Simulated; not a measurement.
Geometry optimisation, DFT PBE, scalar-relativistic, plane waves, PAW.

input.yaml

```yaml
accuracy: low
crystal:
  lattice:
    - [6.98, 0.0, 0.0]
    - [5.235, 7.403408, 0.0]
    - [0.0, 0.0, 20.403408]
  atoms:
    - { symbol: Li, position: [-0.25, 0.3333333, 0.0490114] }
    - { symbol: Li, position: [0.25, 0.3333333, 0.0490114] }
    - { symbol: Li, position: [-0.25, 0.6666667, 0.0490114] }
    - { symbol: Li, position: [0.25, 0.6666667, 0.0490114] }
    - { symbol: Li, position: [-0.25, 1.0, 0.0490114] }
    - { symbol: Li, position: [0.25, 1.0, 0.0490114] }
    - { symbol: Li, position: [0.0, 0.0, 0.1699619] }
    - { symbol: Li, position: [0.5, 0.0, 0.1699619] }
    - { symbol: Li, position: [0.0, 0.3333333, 0.1699619] }
    - { symbol: Li, position: [0.5, 0.3333333, 0.1699619] }
    - { symbol: Li, position: [0.0, 0.6666667, 0.1699619] }
    - { symbol: Li, position: [0.5, 0.6666667, 0.1699619] }
    - { symbol: Li, position: [-0.25, 0.3333333, 0.2909124] }
    - { symbol: Li, position: [0.25, 0.3333333, 0.2909124] }
    - { symbol: Li, position: [-0.25, 0.6666667, 0.2909124] }
    - { symbol: Li, position: [0.25, 0.6666667, 0.2909124] }
    - { symbol: Li, position: [-0.25, 1.0, 0.2909124] }
    - { symbol: Li, position: [0.25, 1.0, 0.2909124] }
    - { symbol: Li, position: [0.0, 0.0, 0.411863] }
    - { symbol: Li, position: [0.5, 0.0, 0.411863] }
    - { symbol: Li, position: [0.0, 0.3333333, 0.411863] }
    - { symbol: Li, position: [0.5, 0.3333333, 0.411863] }
    - { symbol: Li, position: [0.0, 0.6666667, 0.411863] }
    - { symbol: Li, position: [0.5, 0.6666667, 0.411863] }
    - { symbol: O, position: [0.5033485, 0.3348879, 0.5084155] }
    - { symbol: H, position: [0.517866, 0.2966329, 0.5539961] }
basis:
  ecutwfc: 420.0
kpoints:
  mp_grid: { grid: [2, 2, 1] }
hamiltonian:
  xc: pbe
scf:
  occupations: { method: fermi_dirac, width: 0.05 }
  lower_state_search: "off"
relax:
  f_tol: 0.08
  max_steps: 25
  adjacent_minimum: "off"
  constraints: [{ sites: [0, 1, 2, 3, 4, 5] }]
```

Command:

```bash
$ dft run input.yaml --threads 1 --pin off --max-ram 3072MiB --backend cpu --events-out ev --progress --plain --runs-dir out
```

Where does it end, and by what steps?

It converged. The threshold is loose, so the end isn't yet a minimum. The force dipped under the threshold on the way, but the program's further checks kept it going. Limits of this set-up: coarse k mesh, slab without dipole correction, odd electron count without spin, low accuracy level. After 19 steps the energy has fallen by 2.087 eV; O25 moved furthest, 2.29 Å. Joined: Li19–O25, Li21–O25.

| step | energy less start (eV) | largest force component (eV/Å) | accepted |
| --- | --- | --- | --- |
| 0 | 0.0000 | 1.392 | yes |
| 1 | -0.3298 | 0.976 | yes |
| 2 | -0.4371 | 1.197 | yes |
| 3 | -0.5445 | 0.649 | yes |
| 4 | -0.6476 | 0.451 | yes |
| 5 | -0.8122 | 0.509 | yes |
| 6 | -1.0377 | 1.624 | yes |
| 7 | -1.1206 | 3.324 | yes |
| 8 | -1.3935 | 0.379 | yes |
| 9 | -1.5299 | 0.565 | yes |
| 10 | -1.7400 | 0.442 | yes |
| 11 | -1.9565 | 0.239 | yes |
| 12 | -2.0162 | 0.316 | yes |
| 13 | -2.0548 | 0.033 | yes |
| 14 | -2.0548 | 0.033 | yes |
| 15 | -2.0613 | 0.220 | yes |
| 16 | -2.0684 | 0.194 | yes |
| 17 | -2.0779 | 0.124 | yes |
| 18 | -2.0816 | 0.085 | yes |
| 19 | -2.0871 | 0.039 | yes |

```xyz
26
Lattice="6.9800 0.0000 0.0000 5.2350 7.4034 0.0000 0.0000 0.0000 20.4034" Properties=species:S:1:pos:R:3
Li 0.000 2.468 1.000
Li 3.490 2.468 1.000
Li 1.745 4.936 1.000
Li 5.235 4.936 1.000
Li 3.490 7.403 1.000
Li 6.980 7.403 1.000
Li 0.030 0.333 3.233
Li 3.512 0.271 3.329
Li 1.835 2.790 3.296
Li 5.189 2.741 3.313
Li 3.541 5.269 3.242
Li 6.975 5.209 3.258
Li 0.047 2.478 5.624
Li 3.517 2.353 5.925
Li 1.820 4.903 5.591
Li 5.227 4.853 5.617
Li 3.655 7.294 5.657
Li 6.902 7.281 5.660
Li 0.009 -0.004 8.269
Li 3.584 -0.106 7.799
Li 1.532 2.300 8.319
Li 5.544 2.327 8.314
Li 3.527 4.747 7.856
Li 7.017 4.948 7.755
O 7.022 1.621 9.172
H 7.036 1.602 10.142
```

The run took 4.2 min on 1 thread of Arm Neoverse V1, with other jobs on the host, peak memory 1.1 GiB.
